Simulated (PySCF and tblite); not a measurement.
Values are calculated unless marked as measured or tabulated.
5 regioisomers of C₄H₅ClSeSi:

```tsv
isomer	SMILES
A	[SiH3:1][c:2]1[se:3][cH:4][cH:5][c:6]1[Cl:7]
B	[SiH3:1][c:2]1[cH:3][c:4]([Cl:5])[cH:6][se:7]1
C	[SiH3:1][c:2]1[cH:3][se:4][c:5]([Cl:6])[cH:7]1
D	[SiH3:1][c:2]1[cH:3][se:4][cH:5][c:6]1[Cl:7]
E	[SiH3:1][c:2]1[cH:3][cH:4][se:5][c:6]1[Cl:7]
```

Protocol: conformer search, at most 2 conformers an isomer, GFN2-xTB geometries, energies B3LYP/def2-SVP (IEF-PCM, chloroform) (D3(BJ) added where defined), weights at 298.15 K with GFN2-xTB thermal terms. Programs: PySCF with density fitting and tblite.

(1) Rank the isomers by free energy at 298.15 K.

## Answers

(1) 
```json
{"isomer": "A", "ΔG (kcal/mol)": "0.0", "ΔE, lowest conformer": "0.0", "conformers": "1", "largest weight %": "100", "rms dipole (D)": "1.69"}
{"isomer": "B", "ΔG (kcal/mol)": "1.5", "ΔE, lowest conformer": "1.7", "conformers": "1", "largest weight %": "100", "rms dipole (D)": "1.32"}
{"isomer": "D", "ΔG (kcal/mol)": "2.1", "ΔE, lowest conformer": "2.1", "conformers": "1", "largest weight %": "100", "rms dipole (D)": "1.73"}
{"isomer": "E", "ΔG (kcal/mol)": "4.3", "ΔE, lowest conformer": "4.3", "conformers": "1", "largest weight %": "100", "rms dipole (D)": "1.55"}
{"isomer": "C", "ΔG (kcal/mol)": "5.2", "ΔE, lowest conformer": "5.4", "conformers": "1", "largest weight %": "100", "rms dipole (D)": "1.25"}
```

Run time: the run behind this (12 atoms in its input) took 5.3 min of wall time on one thread of Intel Xeon Platinum 8259CL, with a peak memory of 1 GiB. The host was shared, so the time is rough.
